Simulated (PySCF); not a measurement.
[W(CN)(CO)5]-, C6NO5W (charge -1 and singlet state).
Bonds: W1–C2, W1–C4, W1–C6, W1–C8, W1–C10, W1–C12, C2–N3, C4–O5, C6–O7, C8–O9, C10–O11, C12–O13.

Computed with PySCF 2.14.0, PBE0-D3(BJ)/def2-SVP geometry optimisation, gas phase, def2 core potentials past Kr.

**Question.** What internal coordinates does the optimisation give?

**Answer.** 
```csv
bond,length (pm)
W1–C2,220.8
W1–C4,201.7
W1–C6 and 3 like bonds,205.8
C2–N3,116.8
C4–O5,116.1
C6–O7 and 3 like bonds,115.0
```

Bonds in one row agree within 1 pm and their mean is given. A selection of angles:
```csv
angle,degrees
C2–W1–C4,179.9
C2–W1–C6,88.8
C4–W1–C6,91.3
C6–W1–C8,177.5
C6–W1–C10,90.0
W1–C2–N3,179.8
W1–C4–O5,180.0
W1–C6–O7,179.6
```

W1 (tungsten bonded to 6 C) is octahedral (the three widest angles are 179.9°, 177.5° and 177.1°, the others run from 88.5° to 91.5°). The C–W distances run from 2.017 Å (W1–C4) to 2.208 Å (W1–C2), a spread of 0.191 Å.

Point group: C4v (tolerance 0.08 Å). Whether it is a minimum is left open (no frequencies). The geometry's basis has no diffuse functions, a weakness for an anion.

Timing: the PBE0-D3(BJ)/def2-SVP geometry optimisation behind this (13 atoms in its input) took 3.4 min of wall time on one thread of Arm Neoverse V2, with a peak memory of 0.94 GiB. The host was shared with other jobs, which can slow a run.
